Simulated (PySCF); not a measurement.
Two species compared at the same levels of theory.

First species: C₅H₁₀O₃Si.
Numbering: `[CH3:1][O:2][C:3](=[O:4])[O:5][C@H:6]1[CH2:7][CH2:8][SiH2:9]1` (hydrogens: H10, H11, H12 on C1; H13 on C6; H14, H15 on C7; H16, H17 on C8; H18, H19 on Si9)

Second species: C5H14SSi.
Structure used (GFN2-xTB), in Å, numbered top down from 1:
```xyz
21
C5H14SSi angstrom
C     -2.5363    0.7731   -0.6079
Si    -2.0128   -0.7123    0.4526
C     -0.2705   -0.4082    1.1729
C      0.7766    0.0839    0.1724
C      1.0276   -0.9401   -0.9280
C      2.0741    0.3897    0.9182
S      3.3474    1.1775   -0.1290
H     -2.4524    1.7062   -0.0568
H     -1.9273    0.8636   -1.5031
H     -3.5694    0.6737   -0.9261
H     -2.9365   -0.8657    1.5847
H     -2.0389   -1.9392   -0.3534
H      0.0944   -1.3256    1.6388
H     -0.3558    0.3269    1.9772
H      0.4188    1.0150   -0.2836
H      1.2953   -1.9013   -0.4938
H      0.1397   -1.0733   -1.5400
H      1.8439   -0.6142   -1.5695
H      2.5389   -0.5289    1.2771
H      1.8990    1.0509    1.7680
H      2.6352    2.2654   -0.4165
```

Levels: PBE0/pcSseg-1 for dipole moment, HOMO energy, LUMO energy and HOMO–LUMO gap; GFN2-xTB for rotational constant A and rotational constant C. Geometries: GFN2-xTB. Each species is one conformer at its optimised geometry, gas phase, non-relativistic unless stated. Electronic properties by PySCF.

Dipoles, sizes and rotational constants follow the conformer. The torsions of the flexible species, by atom-mapped SMILES:
- `[CH3:1][O:2][C:3](=[O:4])[O:5][C@H:6]1[CH2:7][CH2:8][SiH2:9]1`: C1–O2–C3–O4 -1°, O2–C3–O5–C6 -178°, C3–O5–C6–C7 88°
- `[CH3:1][SiH2:2][CH2:3][C@H:4]([CH3:5])[CH2:6][SH:7]`: C1–Si2–C3–C4 -48°, Si2–C3–C4–C5 -63°, C3–C4–C6–S7 -173°, H–S7–C6–C4 61°

| property | column X | column Y |
| --- | --- | --- |
| dipole moment | 0.70 D | 1.54 D |
| HOMO energy | -7.97 eV | -6.76 eV |
| LUMO energy | 0.14 eV | 0.62 eV |
| HOMO–LUMO gap | 8.11 eV | 7.38 eV |
| rotational constant A | 3.865 GHz | 3.689 GHz |
| rotational constant C | 0.611 GHz | 0.663 GHz |

Question: Which column belongs to which species?

Answer: Column X is the first species and column Y the second. The first has 19 atoms and 78 electrons, the second 21 and 74.

Question: How does each property change from the first species to the second?

Answer: dipole moment +0.84 D; HOMO energy +1.21 eV; LUMO energy +0.48 eV; HOMO–LUMO gap -0.73 eV; rotational constant A -0.176 GHz; rotational constant C +0.052 GHz.

On the first: The dipole equals about 2.3 × 10⁻³⁰ C·m (1 D = 3.33564 × 10⁻³⁰ C·m).

On the second: The dipole matches unit charges of opposite sign 0.32 Å apart (1 e·Å = 4.8032 D).

Run times: of two timed runs behind this (PBE0/pcSseg-1 NMR shielding; inputs of 19 to 21 atoms), the shorter took 51 s of wall time and the longer 81 s, on one thread of Arm Neoverse N1 or Intel Xeon Platinum 8488C. The hosts were shared with other jobs.
